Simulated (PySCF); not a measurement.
# Field gradients at the hydrogen positions

Species: C4H6N2O.
Atom-mapped SMILES: `[CH3:1][CH2:2][c:3]1[n:4][n:5][cH:6][o:7]1` (hydrogens: H8, H9, H10 on C1; H11, H12 on C2; H13 on C6)

Geometry (GFN2-xTB, Å), atoms numbered from 1 in this order:
```
atom  x, y, z in Å
C1    -1.7412   -0.3334   -0.6200
C2    -0.9284   -0.2677    0.6757
C3     0.4405    0.2252    0.3992
N4     0.8699    1.4430    0.4518
N5     2.1661    1.4271    0.0776
C6     2.4598    0.2024   -0.1833
O7     1.4163   -0.6248   -0.0031
H8    -1.2739   -1.0109   -1.3313
H9    -2.7457   -0.6900   -0.4095
H10   -1.8078    0.6542   -1.0690
H11   -1.4001    0.4196    1.3774
H12   -0.8628   -1.2604    1.1245
H13    3.4031   -0.1838   -0.5076
```

Level: PBE0/pcSseg-1 (PySCF, non-relativistic); Q(2H) = 0.00286 b; rigid geometry, the same for H and D, with no vibrational averaging.

Problem. Rank these positions by the coupling χzz of a deuteron there, largest first.
A. H13 (aromatic hydrogen)
B. H12 (methylene hydrogen)
C. H10 (methyl hydrogen)

Solution. A (229 kHz), C (209 kHz), B (202 kHz).

Problem. Give the electric field gradient Vzz (the principal value of largest size), its asymmetry and the 2H coupling at each hydrogen.

Solution. 
```json
{"atom": "H8", "bonded to": "C1", "bond length (Å)": "1.088", "Vzz (au)": "0.3118", "η": "0.03", "χzz (kHz)": "209"}
{"atom": "H9", "bonded to": "C1", "bond length (Å)": "1.086", "Vzz (au)": "0.3164", "η": "0.03", "χzz (kHz)": "213"}
{"atom": "H10", "bonded to": "C1", "bond length (Å)": "1.087", "Vzz (au)": "0.3117", "η": "0.03", "χzz (kHz)": "209"}
{"atom": "H11", "bonded to": "C2", "bond length (Å)": "1.090", "Vzz (au)": "0.3025", "η": "0.03", "χzz (kHz)": "203"}
{"atom": "H12", "bonded to": "C2", "bond length (Å)": "1.091", "Vzz (au)": "0.3010", "η": "0.04", "χzz (kHz)": "202"}
{"atom": "H13", "bonded to": "C6", "bond length (Å)": "1.070", "Vzz (au)": "0.3411", "η": "0.09", "χzz (kHz)": "229"}
```

Problem. How does χzz go with the bond length over the 6 C–H bonds?

Solution. A straight-line fit has a slope of -12.1 kHz for each 0.01 Å, with a correlation coefficient of -0.98, over lengths from 1.070 to 1.091 Å. The longer bonds have the smaller couplings here.

Problem. A static deuteron (I = 1) shows a doublet split by (3/2)χ, (3/4)χ(1 + η) and (3/4)χ(1 − η) with the field along z, y and x of the gradient. What are these for H9?

Solution. With |χ| = 212.6 kHz and η = 0.027: 319, 164 and 155 kHz, to first order and without motion.

One conformer (not necessarily the lowest) at the GFN2-xTB geometry, without solvent, vibrations or thermal averaging. GFN2-xTB bond lengths can be off by several hundredths of an ångström, more for odd bonds, and the gradients follow them. With a basis this small, the couplings can be 20 % off.

The run behind these numbers computed NMR shieldings as well. Time: 16 s wall. Hardware: one thread of an x86-64 server (shared host).
